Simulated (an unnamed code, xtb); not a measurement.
One start relaxed at several levels (xtb for GFN2-xTB, else the unnamed code in def2-TZVP; the unnamed code runs restricted): CH8OSi2 (intended: SMILES OC[SiH2][SiH3]), torsions set: O1-C2-Si3-Si4 = 0 deg, H5-O1-C2-Si3 = -60 deg, C2-Si3-Si4-H10 = -60 deg.

```xyz
12

O     -0.0230    -0.1637     1.8770
C     -0.2122     1.0457     1.1978
Si    -0.0418     0.7817    -0.6470
Si     0.3990    -1.3703    -1.0463
H     -0.7228    -0.7858     1.5470
H     -1.2133     1.4748     1.4259
H      0.5633     1.7688     1.5243
H      1.0582     1.6105    -1.1617
H     -1.2968     1.1572    -1.3147
H      1.6536    -1.7422    -0.3758
H     -0.7007    -2.1991    -0.5311
H      0.5367    -1.5777    -2.4954
```
Charge 0, spin multiplicity 1.

Bonds are judged by distance (1.2 times the sum of covalent radii, 1.32 for bridging hydrogen, 1.5 where pieces are held stiffly; atoms across a flat four-ring of two O, N, S or halogen bridges, and doubly bridged s-block atoms, are not joined).

```tsv
level	first stationary point	lowering from it (kcal/mol)	final structure	point group	C–O bonds (Å)	C–Si bonds (Å)	Si–Si bonds (Å)	lowest mode (cm⁻¹)	rough cost (core-s, shared machine)
GFN2-xTB	very flat minimum (lowest mode 14 cm⁻¹; its symmetry is not resolved)	0.0	same bonds	C1	1.425	1.916	2.310	14	-
PBE	minimum	0.0	same bonds	C1	1.438	1.914	2.350	55	300
B3LYP (VWN5)	minimum	0.0	same bonds	C1	1.435	1.908	2.352	60	500
```

GFN2-xTB: Another start of this set ends 0.51 kcal/mol lower at this level (same bonds; that end against this one: another conformation, H–O–C–Si torsions 179° against 66°; C1).
B3LYP (VWN5): Another start of this set ends 0.43 kcal/mol lower at this level (same bonds; that end against this one: another conformation, H–O–C–Si torsions 179° against 64°; C1).
